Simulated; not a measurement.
Input for the program:
Input:
```yaml
crystal:
  periodic: [false, false, false]
  atoms:
    - {symbol: O, position_ang: [0.00331424, -0.00072523, 1.15085558]}
    - {symbol: C, position_ang: [-0.00480857, 1.10916172, 0.26448605]}
    - {symbol: C, position_ang: [0.00618756, -1.05863609, 0.30308132]}
    - {symbol: C, position_ang: [-0.00715679, 0.81484723, -1.06555540]}
    - {symbol: C, position_ang: [0.00039392, -0.64547339, -0.98975849]}
    - {symbol: H, position_ang: [-0.00807905, 2.06158188, 0.79005941]}
    - {symbol: H, position_ang: [0.01244746, -2.04160206, 0.76339482]}
    - {symbol: H, position_ang: [0.00142101, -1.33357490, -1.83381975]}
basis:
  gaussian:
    orbitals: STO-3G
total_charge: -1
magnetization: {spin_polarized: false}
correlation: {method: ccsd_t, electrons: outside_noble_gas}
accuracy: high
```

Task: What T1 diagnostic does CCSD(T)/STO-3G run with an electronic-structure code give?

Result: 0.015

Task: Estimate the MP2 correlation energy that CCSD(T)/STO-3G returns for this input.

Result: -0.2685 Eh

Task: Predict the total energy from CCSD(T)/STO-3G.

Result: -225.2645 Eh

Task: What number of basis functions does CCSD(T)/STO-3G give?

Result: 28

Task: What is the computed coupled-cluster correlation energy (without the perturbative part) (CCSD(T)/STO-3G)?

Result: -0.3164 Eh

A gas-phase anion may not be bound at this level; its values then depend on the basis.
